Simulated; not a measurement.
The gradient vanishes at this geometry of H4OSi3 (point group C2v).

```xyz
8

O     -0.7502     3.0045     0.1287
Si    -1.0622    -0.7362     0.0132
Si     1.2830    -0.1479    -0.0510
Si    -0.3766     1.5081     0.0646
H     -1.5829    -1.4138     1.2447
H     -1.6713    -1.3305    -1.2208
H      2.0358    -0.4003    -1.3224
H      2.1244    -0.4839     1.1431
```
Charge 0, spin multiplicity 1.

Question: Minimum or saddle, according to PBE/def2-TZVP, restricted as run?

Answer: First-order saddle, 208i cm⁻¹ (smaller imaginary values count as noise). Harmonic wavenumbers (cm⁻¹): 208i, 15i, 188, 215, 309, 337, 423, 510, 513, 594, 620, 838, 851, 1154, 2124, 2124, 2151, 2157. The lowest imaginary mode moves mainly H6, H5, H7, H8. Stepping along it and relaxing lowers the energy by 1.38 kcal/mol: the bonds are kept (that point against this one: Si–Si 2.35/2.36 against 2.35/2.42 Å; sorted bond angles differing by up to 22°; H–Si–Si–Si torsions 88/105/120° against 106/111°), and the point group is then C2 (minimum). Another start of this set ends 20.3 kcal/mol lower than the final point (bonds 4 H–Si, 2 O–Si, 2 Si–Si; C1).
